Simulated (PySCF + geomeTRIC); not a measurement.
A geometry relaxed with PBE0-D3(BJ)/def2-TZVP in PySCF + geomeTRIC, charge 0, multiplicity 1:

```xyz
12

H      0.2211     2.0752     0.5545
H     -0.7570    -1.3157    -1.1722
H     -0.2453     1.5715    -1.0803
H     -0.9282     0.1191     1.5277
H     -2.0156     0.3553     0.1629
H      2.1727    -0.3378    -1.3850
H      2.0722    -0.3968     1.0273
H     -0.5098    -2.0488     0.4232
C     -0.3768    -1.1406    -0.1625
Si     1.2630    -0.2140    -0.2103
C      0.0407     1.2145    -0.0875
C     -0.9747     0.1621     0.4362
```

**Question.** Write the SMILES of this molecule.

**Answer.** `C1C[SiH2]C1`
